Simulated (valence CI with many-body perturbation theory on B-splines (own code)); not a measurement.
Missing levels of Lv LXVIII

Level of theory: relativistic CI+MBPT: three valence electrons over a frozen Dirac-Fock core [Kr] 4d10, radial functions for each j: 7 s, 7 p, 7 d, 7 f, 4 g, 2 h, with the one-electron correlation potential Σ1 (screened to all orders), the two-electron term Σ2, the three-electron term Σ3, Breit, model QED; selected single and double excitations, second order for the rest, scaled by the run's own slope (own B-spline code, finite nucleus).

The last digits are not significant, and no measured levels were compared; by estimate large intervals hold to a few tenths of a per cent, small ones and those within an open d or f shell to about a per cent. The list stops below the first excitations out of the core. Only levels of the ground parity were solved; by the run's estimate the other parity begins above the list, which can be wrong where configurations are misplaced. The start configuration was taken from a lighter ion of the sequence.

| Level | E (cm⁻¹) |
| --- | --- |
| (4f5/2^3) J=9/2 | 0 |
| (4f5/2^3) J=3/2 | 87851 |
| (4f5/2^3) J=5/2 | ? |
| (4f5/2^2 4f7/2) J=11/2 [a] | 416600 |
| (4f5/2^2 4f7/2) J=9/2 [a] | 459200 |
| (4f5/2^2 4f7/2) J=13/2 | 493230 |
| (4f5/2^2 4f7/2) J=5/2 [a] | 495490 |
| (4f5/2^2 4f7/2) J=7/2 [a] | ? |
| (4f5/2^2 4f7/2) J=3/2 [a] | 499100 |
| (4f5/2^2 4f7/2) J=15/2 | 531150 |
| (4f5/2^2 4f7/2) J=7/2 [b] | 542310 |
| (4f5/2^2 4f7/2) J=5/2 [b] | ? |
| (4f5/2^2 4f7/2) J=1/2 | 563780 |
| (4f5/2^2 4f7/2) J=3/2 [b] | 564470 |
| (4f5/2^2 4f7/2) J=11/2 [b] | ? |
| (4f5/2^2 4f7/2) J=9/2 [b] | ? |
| (4f5/2^2 4f7/2) J=7/2 [c] | 744750 |
| (4f5/2 4f7/2^2) J=13/2 [a] | 864260 |
| (4f5/2 4f7/2^2) J=9/2 [a] | ? |
| (4f5/2 4f7/2^2) J=15/2 | 923450 |

Levels are named by their leading jj configuration (3d3/2^4 stands for four electrons in 3d with j = 3/2), which in mixed levels can hold well under half, so a name can repeat and another be missing. Letters in brackets count levels of one name in rising energy.

Task: The levels stand in rising order. What does the calculation give for the missing energies?

Result: (4f5/2^3) J=5/2 146060; (4f5/2^2 4f7/2) J=7/2 [a] 498680; (4f5/2^2 4f7/2) J=5/2 [b] 563090; (4f5/2^2 4f7/2) J=11/2 [b] 566050; (4f5/2^2 4f7/2) J=9/2 [b] 605310; (4f5/2 4f7/2^2) J=9/2 [a] 912140.

Cost: the run behind this needed 37 s on one thread of Intel Xeon at 2.3 GHz. The host was shared, so the time is rough.
